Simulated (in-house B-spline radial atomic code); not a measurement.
Orbital energies and mean radii along the 14-electron series, configuration [Ne] 3s2 3p2. The effective charge is n√(-2ε), a non-relativistic measure. Computed with a B-spline radial code for spherical atoms: Dirac-Hartree-Fock, average of the configuration, finite nuclei.

For ions that NIST doesn't list, the configuration is carried over from the isoelectronic series.

| ion | Z | energy of 1s1/2 (Eh) | mean radius of 1s1/2 (bohr) | energy of 3p1/2 (Eh) | mean radius of 3p1/2 (bohr) | energy of 3p3/2 (Eh) | mean radius of 3p3/2 (bohr) | energy of 2s1/2 (Eh) | mean radius of 2s1/2 (bohr) | effective charge of 1s1/2 |
| --- | --- | --- | --- | --- | --- | --- | --- | --- | --- | --- |
| Ds96+ | 110 | -7126.1 | 0.01016 | -678.48 | 0.095891 | -577.44 | 0.11497 | -1737.61 | 0.041297 | 119.38 |
| Rg97+ | 111 | -7299.89 | 0.0099864 | -696.02 | 0.094333 | -589.63 | 0.11371 | -1784.12 | 0.040583 | 120.83 |
| Cn98+ | 112 | -7477.46 | 0.0098151 | -713.98 | 0.092791 | -601.96 | 0.11247 | -1831.81 | 0.039878 | 122.29 |
| Fl100+ | 114 | -7845.14 | 0.0094768 | -751.26 | 0.089754 | -627.06 | 0.11006 | -1931.1 | 0.038491 | 125.26 |
| Mc101+ | 115 | ? | ? | ? | ? | ? | ? | ? | ? | ? |
| Lv102+ | 116 | ? | ? | ? | ? | ? | ? | ? | ? | ? |
| Ts103+ | 117 | -8430.55 | 0.0089794 | -810.85 | 0.085298 | -665.81 | 0.10659 | -2090.67 | 0.03646 | 129.85 |
| Og104+ | 118 | -8635.41 | 0.0088161 | -831.79 | 0.083836 | -679.02 | 0.10548 | -2146.94 | 0.035795 | 131.42 |

**Question.** Fill in the row of Mc101+.

**Answer.** energy of 1s1/2 (Eh): -8035.75; mean radius of 1s1/2 (bohr): 0.0093095; energy of 3p1/2 (Eh): -770.61; mean radius of 3p1/2 (bohr): 0.088256; energy of 3p3/2 (Eh): -639.83; mean radius of 3p3/2 (bohr): 0.10888; energy of 2s1/2 (Eh): -1982.85; mean radius of 2s1/2 (bohr): 0.037807; effective charge of 1s1/2: 126.77.

**Question.** Fill in the row of Lv102+.

**Answer.** energy of 1s1/2 (Eh): -8230.67; mean radius of 1s1/2 (bohr): 0.009144; energy of 3p1/2 (Eh): -790.47; mean radius of 3p1/2 (bohr): 0.086772; energy of 3p3/2 (Eh): -652.75; mean radius of 3p3/2 (bohr): 0.10773; energy of 2s1/2 (Eh): -2035.99; mean radius of 2s1/2 (bohr): 0.037131; effective charge of 1s1/2: 128.3.

**Question.** How does the screening of 1s1/2 change?

**Answer.** Z less the effective charge goes from -9.38 at Z = 110 to -13.42 at Z = 118.

Timing: 8 timed runs behind this took 0.3 to 0.83 s of wall time each (median 0.41 s), on one thread (processor not recorded).
